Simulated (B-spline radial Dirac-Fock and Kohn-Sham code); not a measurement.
5p3/2 photoionisation of Cf⁴⁺ near threshold

System: the Cf⁴⁺ ion, [Rn] 5f8. The computed 5p3/2 threshold is 314.3 eV; without correlation, outer thresholds are uncertain by 1 to 2 eV. With an open shell the threshold is an average over the terms of the final ion.

The computed values come from a B-spline atomic structure program: a relativistic central-field model (Hartree-Slater potential of the initial state, Latter tail, multipole expansion of the photon field, Dirac-Fock thresholds). Interchannel coupling and autoionising resonances are not included, so magnitudes near threshold are approximate.

| kinetic energy (eV) | σ (Mb) | β |
| --- | --- | --- |
| 1.5 | 0.270 | -0.73 |
| 1.9 | 0.270 | -0.73 |
| 2.3 | 0.269 | -0.74 |
| 2.9 | 0.269 | -0.74 |
| 3.7 | 0.268 | -0.74 |
| 4.6 | 0.266 | -0.74 |
| 5.7 | 0.265 | -0.74 |
| 7.2 | 0.263 | -0.74 |
| 9.0 | 0.261 | -0.74 |
| 11.2 | 0.259 | -0.74 |
| 14.0 | 0.255 | -0.75 |
| 17.5 | 0.249 | -0.75 |
| 21.9 | 0.244 | -0.74 |
| 27.4 | 0.239 | -0.73 |
| 34.2 | 0.233 | -0.71 |
| 42.8 | 0.226 | -0.69 |
| 53.5 | 0.218 | -0.65 |
| 66.9 | 0.209 | -0.61 |
| 83.7 | 0.199 | -0.54 |
| 104.7 | 0.188 | -0.45 |
| 130.9 | 0.176 | -0.34 |
| 163.6 | 0.162 | -0.22 |
| 204.6 | 0.148 | -0.08 |
| 255.8 | 0.134 | 0.07 |
| 319.9 | 0.119 | 0.24 |
| 400.0 | 0.103 | 0.41 |

The cross section shows no minimum in this range. It is largest at the lowest energy, 0.270 Mb. β ranges from -0.75 (at 17.5 eV) to 0.41.
